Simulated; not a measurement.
The multiplicity was assumed; other spin states weren't computed. def2 core potentials replace the inner electrons of Hf, Zr. The geometry has D2d symmetry (within 0.05 Å) and had no frequency check at the DFT level, so a distortion to lower symmetry isn't ruled out.

B3LYP has the VWN-RPA correlation part, as in Gaussian. 

Cartesian coordinates (Å):
```xyz
66

Hf     2.5172    -0.0017     0.0000
Zr     0.0016     2.5091    -0.0010
Zr     0.0000     0.0010     2.5092
Hf    -2.5173     0.0015     0.0001
Zr    -0.0016    -2.5092     0.0010
Zr    -0.0001    -0.0010    -2.5091
O      1.4153     1.4071     1.4069
H      1.9676     1.9740     1.9736
O      1.0411     1.0403    -1.0419
O      1.0398    -1.0417     1.0418
O      1.4134    -1.4090    -1.4070
H      1.9650    -1.9765    -1.9738
O     -1.0399     1.0424     1.0411
O     -1.4136     1.4078    -1.4080
H     -1.9652     1.9749    -1.9752
O     -1.4153    -1.4062     1.4081
H     -1.9676    -1.9725     1.9753
O     -1.0412    -1.0412    -1.0410
O      3.5797     1.9617    -0.0672
O      1.9741     3.5729    -0.0666
C      3.1717     3.1617    -0.1251
H      3.9612     3.9487    -0.2301
O      3.5785    -0.0678     1.9640
O      1.9719    -0.0647     3.5743
C      3.1698    -0.1241     3.1638
H      3.9588    -0.2283     3.9514
O      3.5772    -1.9663     0.0671
O      1.9696    -3.5756     0.0662
C      3.1677    -3.1658     0.1245
H      3.9563    -3.9539     0.2288
O      3.5785     0.0634    -1.9640
O      1.9719     0.0626    -3.5742
C      3.1698     0.1207    -3.1638
H      3.9589     0.2249    -3.9513
O     -0.0633     3.5760     1.9655
O     -0.0644     1.9683     3.5745
C     -0.1258     3.1665     3.1639
H     -0.2381     3.9546     3.9514
O     -1.9696     3.5755     0.0638
O     -3.5773     1.9663     0.0658
C     -3.1677     3.1658     0.1227
H     -3.9562     3.9539     0.2271
O      0.0679     3.5743    -1.9684
O      0.0667     1.9653    -3.5760
C      0.1299     3.1637    -3.1665
H      0.2437     3.9511    -3.9546
O     -1.9719     0.0677     3.5743
O     -3.5785     0.0693     1.9641
C     -3.1697     0.1268     3.1638
H     -3.9587     0.2321     3.9513
O      0.0647    -1.9655     3.5760
O      0.0637    -3.5745     1.9683
C      0.1264    -3.1640     3.1664
H      0.2395    -3.9515     3.9545
O     -3.5798    -1.9619    -0.0656
O     -1.9742    -3.5731    -0.0635
C     -3.1718    -3.1619    -0.1224
H     -3.9613    -3.9490    -0.2266
O     -3.5787    -0.0649    -1.9638
O     -1.9721    -0.0654    -3.5741
C     -3.1700    -0.1229    -3.1636
H     -3.9591    -0.2271    -3.9511
O     -0.0682    -3.5760    -1.9655
O     -0.0670    -1.9682    -3.5745
C     -0.1302    -3.1663    -3.1640
H     -0.2440    -3.9543    -3.9514
```
Charge 0, multiplicity 1.

Q: What LUMO, dipole moment, total energy, HOMO–LUMO gap and HOMO does B3LYP-D3(BJ)/def2-SVP // PBE-D3(BJ)/def2-SVP run with an electronic-structure code give?

A: 
```yaml
LUMO: -1.75 eV
dipole_moment: 0.00 D
total_energy: -85953.39 eV
HOMO–LUMO gap: 6.05 eV
HOMO: -7.80 eV
```
